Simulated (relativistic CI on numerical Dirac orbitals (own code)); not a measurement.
## Sensitivity of the levels of Fl46+ to α and to the nuclear radius

Computed by Dirac-Coulomb-Breit CI, separate exchange-only KLI orbitals for each configuration, derivatives by finite differences, unscaled Slater integrals, QED left out (own radial code, finite nucleus).

CI space (outside the closed core [Kr] 4d10 4f14): 5s2 5p6, 5s2 5p5 5d, 5s2 5p5 5f, 5s 5p6 5d, 5s 5p6 5f, 5p6 5d2, 5p5 5d3, 5p5 5d2 5f. Double excitations out of closed p, d and f shells are left out; levels of such configurations are missing from the list, as are those of other unlisted configurations, and high levels can miss mixing partners.

With x = (α/α₀)² − 1 an excitation energy changes as ω = ω₀ + qx; K = 2q/ω₀ is the relative enhancement. Terms are leading LS components, so labels can repeat. The field-shift factor is F = δν/δ⟨r²⟩ for the transition from the lowest level.

Lowest level 5s2 5p6 1S_0.

```
           Level  ω₀ (cm⁻¹)   q (cm⁻¹)  F (GHz/fm²)
5s2 5p5 5d 3P°_0    1356846     101300          334
5s2 5p5 5d 3P°_1    1401003     111600          341
5s2 5p5 5d 3F°_3    1414871     103900          326
5s2 5p5 5d 3D°_2    1424472     103700          336
5s2 5p5 5d 3F°_4    1767803     495000          489
5s2 5p5 5d 1D°_2    1786263     494300          506
5s2 5p5 5d 3D°_3    1825251     493000          513
5s2 5p5 5d 1P°_1    1966905     506900          463
 5s2 5p5 5f 3D_1    3555402     526700          506
 5s2 5p5 5f 3D_2    3597323     520500          671
 5s2 5p5 5f 3G_4    3603059     491200          866
 5s2 5p5 5f 3F_3    3623062     493600          855
 5s2 5p5 5f 3G_5    3688349     583500          927
 5s2 5p5 5f 1F_3    3708965     595300          824
 5s2 5p5 5f 3F_4    3737752     583300          931
 5s2 5p5 5f 1D_2    3763757     583700          861
5s2 5p5 5d 3F°_2    3778102  4.417e+06        -9620
5s2 5p5 5d 3D°_1    3903067  4.349e+06        -9410
5s2 5p5 5d 3P°_2    4165326  4.813e+06        -9430
5s2 5p5 5d 3F°_3    4181248  4.803e+06        -9430
  5s 5p6 5d 3D_1    4842808  4.563e+06       -40300
  5s 5p6 5d 3D_2    4863800  4.573e+06       -40300
  5s 5p6 5d 3D_3    5211909  4.981e+06       -40100
```

At this charge energies of transitions that change n are usually good to better than 1 %, and those within a shell (Δn = 0) to a few per cent.

**Question.** Which transition from the lowest level has the largest |K|?

**Answer.** 5s2 5p5 5d 3F°_2 at 3778102 cm⁻¹, K = 2.34.
